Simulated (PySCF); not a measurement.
These are PBE-D3(BJ)/def2-TZVP // PBE0-D3(BJ)/def2-TZVP run with PySCF values and carry that method's errors. All species are isolated molecules in the gas phase. 

Reference species (SMILES): `C/C=[SiH]\C` (neutral, multiplicity 1).

| Item | Result |
|---|---|
| LUMO | -1.31 eV |
| HOMO–LUMO gap | 3.56 eV |

Changed species: `[SiH](/C)=C\C`.

Predict the effect on the LUMO and HOMO–LUMO gap.

the LUMO decreases by 0.02 eV, to -1.33 eV; the HOMO–LUMO gap decreases by 0.03 eV, to 3.53 eV.
